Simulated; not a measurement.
Coulomb parameter of the 3d shell of neutral scandium in the model configuration [Ar] 3d1.5 4s1.5, as a second difference U = [E(n + 0.25) + E(n - 0.25) - 2 E(n)] / (0.25)^2 with all orbitals relaxed. "Bare": the charge of the atom changes with n. "Screened": the 4s shell takes up the change at fixed total charge, which measures U(3d,3d) + U(4s,4s) - 2 U(3d,4s). All-electron calculation, scalar-relativistic Kohn-Sham, PBE, spin-unpolarised, spherical densities, point nucleus. Program: a radial shooting solver on a logarithmic mesh with Libxc functionals. Estimate both.

Answer. U(bare) = 7.286 eV, U(screened by 4s) = 1.226 eV, against the Slater integral F0(3d,3d) = 12.558 eV with frozen orbitals. The step up makes a negative ion, whose loosely bound charge lowers the bare value.

Time and hardware: 5 timed runs behind this took 0.09 to 0.1 s of wall time each (median 0.09 s), on one thread (processor not recorded).
